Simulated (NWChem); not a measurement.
```tsv
	SMILES	formula	geometry optimised at
A	[Be]([SH])[SH]	BeH2S2	PBE0/def2-SVP
B	[OH][GeH2][OH]	GeH4O2	PBE0/def2-SVP
C	[SH][Cd][SH]	CdH2S2	PBE0/def2-SVP
D	[SH][Ba][SH]	BaH2S2	PBE0/def2-SVP
```

Q: Rank by lowest singlet excitation energy, lowest first, as NWChem gives it at B3LYP/def2-SVPD, TDA; def2 core potentials past Kr. Flexible species stand in one conformer each, which need not be the lowest.

A: D (2.98 eV), C (4.03 eV), A (5.59 eV), B (7.14 eV)
